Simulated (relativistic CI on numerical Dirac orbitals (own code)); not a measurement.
# Inner-shell lines of Sn²⁷⁺

Computed by Dirac-Coulomb-Breit CI, KLI orbitals optimised for each configuration, QED by a radiative potential, unscaled Slater integrals (own radial code, finite nucleus).

CI space (outside the closed core 1s2 2s2 3s2 3p6): 2p6 3d5, 2p5 3d6, 2p5 3d5 4s. Levels of other configurations are missing.

The table holds the strongest lines. The upper levels have an inner-shell vacancy. Auger decay, open to those above the ionisation limit, is not computed, and radiative decays to configurations outside the model are missing too. Absolute energies can be off by a few tenths of a per cent, so close lines can change order. LS names give the leading component, which can be well under half, for lower levels too. Brackets number the levels in order of energy.

| λ (Å) | Upper | Lower | A (s⁻¹) | gA (s⁻¹) |
| --- | --- | --- | --- | --- |
| 3.49263 | 2p5 3d6 2G°_9/2 [140] | 2p6 3d5 2G_9/2 [31] | 1.35e+14 | 1.35e+15 |
| 3.49143 | 2p5 3d6 2I°_13/2 [98] | 2p6 3d5 2I_13/2 [15] | 1.96e+14 | 2.74e+15 |
| 3.48809 | 2p5 3d6 4F°_9/2 [116] | 2p6 3d5 2H_9/2 [19] | 1.19e+14 | 1.19e+15 |
| 3.4879 | 2p5 3d6 2G°_9/2 [132] | 2p6 3d5 2G_9/2 [28] | 1.36e+14 | 1.36e+15 |
| 3.48736 | 2p5 3d6 2I°_11/2 [103] | 2p6 3d5 2I_11/2 [11] | 1.94e+14 | 2.33e+15 |
| 3.48691 | 2p5 3d6 4G°_11/2 [82] | 2p6 3d5 4G_11/2 [4] | 2.13e+14 | 2.55e+15 |
| 3.48661 | 2p5 3d6 6P°_5/2 [53] | 2p6 3d5 6S_5/2 [1] | 2.18e+14 | 1.31e+15 |
| 3.48512 | 2p5 3d6 2D°_5/2 [74] | 2p6 3d5 4G_5/2 [2] | 1.87e+14 | 1.12e+15 |
| 3.48263 | 2p5 3d6 4F°_9/2 [94] | 2p6 3d5 4G_11/2 [4] | 1.82e+14 | 1.82e+15 |
| 3.48084 | 2p5 3d6 2F°_7/2 [148] | 2p6 3d5 2G_9/2 [31] | 2.99e+14 | 2.39e+15 |
| 3.48021 | 2p5 3d6 2G°_9/2 [143] | 2p6 3d5 2H_11/2 [26] | 3.14e+14 | 3.14e+15 |
| 3.47983 | 2p5 3d6 4F°_7/2 [105] | 2p6 3d5 4G_9/2 [6] | 2.39e+14 | 1.91e+15 |
| 3.47956 | 2p5 3d6 2H°_11/2 [123] | 2p6 3d5 2I_13/2 [15] | 3.11e+14 | 3.73e+15 |
| 3.47825 | 2p5 3d6 2F°_7/2 [138] | 2p6 3d5 2H_9/2 [19] | 1.40e+14 | 1.12e+15 |
| 3.4771 | 2p5 3d6 2H°_9/2 [124] | 2p6 3d5 2I_11/2 [11] | 1.96e+14 | 1.96e+15 |
| 3.2925 | 2p5 3d6 2I°_13/2 [166] | 2p6 3d5 2I_13/2 [15] | 1.13e+14 | 1.58e+15 |
| 3.29092 | 2p5 3d6 4F°_9/2 [157] | 2p6 3d5 4G_11/2 [4] | 1.39e+14 | 1.39e+15 |
| 3.2874 | 2p5 3d6 2G°_9/2 [192] | 2p6 3d5 2H_11/2 [26] | 1.36e+14 | 1.36e+15 |
| 3.28465 | 2p5 3d6 2H°_11/2 [198] | 2p6 3d5 2H_11/2 [26] | 2.03e+14 | 2.44e+15 |
| 3.28264 | 2p5 3d6 2H°_11/2 [183] | 2p6 3d5 2I_13/2 [15] | 2.16e+14 | 2.59e+15 |

Cost: the run behind this took 0.71 s on one thread (processor not recorded).
